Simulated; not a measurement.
The osmium ion Os+, configuration [Kr] 4d10 4f14 5s2 5p5.5 5d6 6s1.5 (fractional occupations, a model configuration). Calculated with a radial shooting solver on a logarithmic mesh with Libxc functionals: scalar-relativistic Kohn-Sham, PBE, spin-polarised, spherical densities, point nucleus; open shells are filled with parallel spins first (spin-orbit coupling, left out, can overturn this in heavy ions).

Unscreened Slater integrals over Kohn-Sham orbitals (hartree). They are taken over the spin-up orbitals. Empty in this configuration: 6p.

integral      value
F0(6s,6s)   0.33641
F0(6s,5d)   0.39260
G2(6s,5d)   0.10298
F0(6s,5p)   0.41711
G1(6s,5p)  0.032530
F0(6s,6p)   0.28546
G1(6s,6p)   0.17114
F0(5d,5d)   0.53720
F2(5d,5d)   0.27669
F4(5d,5d)   0.18207
F0(5d,5p)   0.62238
F2(5d,5p)   0.30154
G1(5d,5p)   0.35734
G3(5d,5p)   0.22043
F0(5d,6p)   0.31300
F2(5d,6p)   0.10287
G1(5d,6p)  0.052035
G3(5d,6p)  0.040602
F0(5p,5p)   0.77200
F2(5p,5p)   0.41641
F0(5p,6p)   0.32517
F2(5p,6p)  0.070156
G0(5p,6p)  0.012363
G2(5p,6p)  0.016602
F0(6p,6p)   0.25474
F2(6p,6p)   0.13727

Derived for the open shells (J is the average intra-shell exchange parameter used in DFT+U). 5p: J = F2/5 = 0.08328 hartree. 5d: Racah B = F2/49 - 5 F4/441 = 0.003582 hartree, C = 35 F4/441 = 0.01445 hartree, C/B = 4.03, F4/F2 = 0.658, J = (F2 + F4)/14 = 0.03277 hartree.

Cost: the calculation behind this needed 0.27 s of wall time on one thread (processor not recorded).
